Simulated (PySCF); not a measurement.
Here is a job for PySCF.
```python
from pyscf import gto, scf, dft

mol = gto.Mole()
mol.atom = '''
    Si   -0.03685565   -0.01764442    0.62704345
    F     1.00111955   -0.63280559   -0.44873539
    F    -0.94378855    0.66025247   -0.52666553
'''
mol.basis = 'def2-tzvp'
mol.verbose = 4
mol.build()

mf = dft.RKS(mol)
mf.xc = 'tpss'
mf = mf.density_fit(auxbasis='def2-universal-jkfit')
mf.kernel()
```

**Question.** What is the computed Mulliken (on the basis functions themselves) charges in atom order (DF-TPSS/def2-TZVP (PySCF))?

**Answer.** Si1 0.53, F2 -0.26, F3 -0.26

**Question.** Estimate the nuclear repulsion energy that DF-TPSS/def2-TZVP returns for this input.

**Answer.** 100.8366 Eh

**Question.** Predict the total energy from DF-TPSS/def2-TZVP.

**Answer.** -489.399931 Ha

**Question.** What HOMO-LUMO gap does DF-TPSS/def2-TZVP give?

**Answer.** 4.43 eV
